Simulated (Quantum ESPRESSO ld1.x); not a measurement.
Task: All-electron atom: Cm4+ in [Rn] 5f6. Method: Dirac Kohn-Sham, PBE, spin-unpolarised, spherical densities, point nucleus; open shells fill j = l - 1/2 first; computed with ld1.x of Quantum ESPRESSO 7.5. Some entries of the table are withheld. Estimate them.

orbital  occ.  eigenvalue (eV)  <1/r> (bohr^-1)
1s1/2       2          -128683            133.4
2s1/2       2         -24462.3              (1)
2p1/2       2              (2)            33.86
2p3/2       4              (3)            23.94
3s1/2       2         -6291.33            12.30
3p1/2       2         -5906.31            12.17
3p3/2       4         -4800.70            9.546
3d3/2       4         -4205.50            9.450
3d5/2       6         -3987.07            8.946
4s1/2       2         -1675.14            5.272
4p1/2       2         -1499.88            5.152
4p3/2       4         -1205.42            4.251
4d3/2       4         -930.919              (4)
4d5/2       6         -877.640              (5)
4f5/2       6         -516.268            3.647
4f7/2       8         -501.882            3.581
5s1/2       2         -412.638            2.369
5p1/2       2         -342.501            2.254
5p3/2       4         -269.117            1.916
5d3/2       4              (6)            1.698
5d5/2       6              (7)            1.630
6s1/2       2         -94.1925            1.014
6p1/2       2         -72.8366           0.9105
6p3/2       4         -59.8047           0.7758
5f5/2       6         -46.2863            1.151
5f7/2       0         -44.7682            1.124
6d3/2       0         -34.8349              (8)
6d5/2       0         -33.5809              (9)
7s1/2       0         -32.3180           0.4477

Result: 
(1) 2s1/2 <1/r> (bohr^-1): 34.02
(2) 2p1/2 eigenvalue (eV): -23610.9
(3) 2p3/2 eigenvalue (eV): -18866.3
(4) 4d3/2 <1/r> (bohr^-1): 4.075
(5) 4d5/2 <1/r> (bohr^-1): 3.898
(6) 5d3/2 eigenvalue (eV): -166.992
(7) 5d5/2 eigenvalue (eV): -156.005
(8) 6d3/2 <1/r> (bohr^-1): 0.5839
(9) 6d5/2 <1/r> (bohr^-1): 0.5625

Timing: the calculation behind this took 2.5 s (wall time) on one thread (processor not recorded).
